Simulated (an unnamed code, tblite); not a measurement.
Removing an electron: fac-[Mn(NCS)3(NH3)3]- (C3H9MnN6S3⁻). Charge -1, multiplicity 2. Geometry: PBE-D4/def2-SVP. The unnamed code, gas phase; energy differences of separate SCF runs; the oxidised species is a triplet (the singlet lies 1.35 eV higher at PBE0-D4/def2-TZVP).

Cartesian coordinates in Å:
```
Mn -0.024 -0.147 0.191
N 1.577 -0.703 1.081
C 2.740 -0.827 1.362
S 4.326 -0.985 1.731
N -1.648 0.577 -0.926
H -1.544 1.218 -1.725
H -2.264 1.036 -0.235
H -2.152 -0.260 -1.258
N -1.042 0.487 1.683
C -1.714 1.185 2.396
S -2.628 2.147 3.354
N 1.051 -0.648 -1.542
H 1.137 -0.021 -2.354
H 0.632 -1.533 -1.873
H 2.004 -0.877 -1.219
N -0.863 -1.844 -0.098
C -1.410 -2.769 -0.638
S -2.153 -4.019 -1.388
N 0.867 1.752 0.291
H 0.347 2.250 1.031
H 0.940 2.385 -0.518
H 1.820 1.596 0.655
```

The xTB rows come from tblite. Single mean-field runs in def2-TZVP are fitted with def2-universal-jkfit. HOMO above LUMO, or a gap near zero within one spin, warns that the state may not be the lowest or that an electron is smeared out. At PBE0-D4/def2-TZVP a quartet of charge -1 lies 0.68 eV below the doublet, each at its own geometry.

(1) Estimate orbital energies and vertical ionisation energies at: GFN1-xTB; GFN2-xTB; PBE-D4/def2-TZVP; r2SCAN-D4/def2-TZVP; PBE0-D4/def2-TZVP.

## Answers

(1) 
```tsv
level	−HOMO (eV)	vertical IE (eV)	−LUMO (eV)	HOMO–LUMO gap (eV)	remarks
GFN1-xTB	–	7.69	–	–	–
GFN2-xTB	–	7.44	–	–	–
PBE-D4/def2-TZVP	0.01	2.16	-0.47	0.48	gap within one spin near zero (triplet)
r2SCAN-D4/def2-TZVP	0.21	2.19	-1.04	1.25	–
PBE0-D4/def2-TZVP	1.59	2.40	-2.05	3.65	–
```

  HOMO and LUMO are the levels of the spin that leaves or enters (xTB has no such levels and no spin-polarisation term). Other spin states of the ions may lie lower, which would lower the ionisation energy or raise the affinity. Raw xTB energy differences between charge states are shifted by several eV; the methods need an empirical correction for them.

Wall times with 22 atoms in the input: PBE-D4/def2-TZVP single point in the unnamed code (2 runs), 8 to 11 s each on one NVIDIA H100 GPU, with 2 threads; PBE0-D4/def2-TZVP single point in the unnamed code (2 runs), 7 to 12 s each on one NVIDIA H100 GPU, with 2 threads; r2SCAN-D4/def2-TZVP single point in the unnamed code (2 runs), 11 s each on one NVIDIA H100 GPU, with 2 threads. They ran on 2 threads of AMD EPYC 7R13, plus one NVIDIA H100 GPU. The hosts and some GPUs were shared, so the times are rough. The unnamed code was a development build.
